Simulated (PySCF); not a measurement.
mercury atom (Hg), singlet (core potentials on Hg).

Here is a job for PySCF.
```python
from pyscf import gto, scf, dft

mol = gto.Mole()
mol.atom = '''
    Hg    0.00000000    0.00000000    0.00000000
'''
mol.basis = 'def2-tzvp'
mol.ecp = {'Hg': 'def2-tzvp'}
mol.verbose = 4
mol.build()

mf = dft.RKS(mol)
mf.xc = 'm06l'
mf.kernel()
mf.analyze()
```

Question: What total energy does M06L/def2-TZVP in PySCF give?

Answer: -153.614351 Ha

Question: Estimate the number of basis functions that M06L/def2-TZVP returns for this input.

Answer: 43

Question: Predict the HOMO-LUMO gap from M06L/def2-TZVP.

Answer: 6.12 eV

Question: Predict the HOMO energy from M06L/def2-TZVP.

Answer: -6.58 eV
